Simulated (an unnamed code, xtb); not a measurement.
One start relaxed at several levels (xtb for GFN2-xTB, else the unnamed code in def2-TZVP; correlated levels with the program's default frozen cores; the unnamed code runs restricted): [NH4]+, start shape: square planar.

```xyz
5

N      0.0000     0.0000     0.0000
H     -0.0539     0.7513    -0.6897
H     -0.9698     0.1760     0.2675
H      0.0539    -0.7513     0.6897
H      0.9698    -0.1760    -0.2675
```
Charge +1, spin multiplicity 1.

The start has about D4h symmetry, which a relaxation tends to keep; saddle points are then followed down their imaginary modes, and whether a run stops on one can hang on numerical noise. Bonds are judged by distance (1.2 times the sum of covalent radii, 1.32 for bridging hydrogen, 1.5 where pieces are held stiffly; atoms across a flat four-ring of two O, N, S or halogen bridges, and doubly bridged s-block atoms, are not joined).

```
level                              first stationary point  lowering from it (kcal/mol)          final structure  point group  N–H bonds (Å)  lowest mode (cm⁻¹)  rough cost (core-s, shared machine)
--------  -----------------------------------------------  ---------------------------  -----------------------  -----------  -------------  ------------------  -----------------------------------
GFN2-xTB              saddle of order 2, 1902i, 473i cm⁻¹                         66.9  same bonds, tetrahedral           Td          1.030                1339                                    -
HF        saddle of order 4, 2844i, 905i, 489i, 489i cm⁻¹                        125.5  same bonds, tetrahedral           Td          1.011                1601                                    5
MP2       saddle of order 4, 2769i, 834i, 134i, 134i cm⁻¹                        116.1  same bonds, tetrahedral           Td          1.024                1492                                   10
CCSD(T)   saddle of order 4, 2851i, 850i, 234i, 234i cm⁻¹                        118.0  same bonds, tetrahedral           Td          1.026                1496                                   50
```

HF, MP2, CCSD(T): At the first point, which is still square planar, the largest imaginary mode moves the hydrogens alternately above and below the plane, towards the tetrahedron. In the CCSD(T) run the reference determinant is stable there and the T1 diagnostic is 0.005.
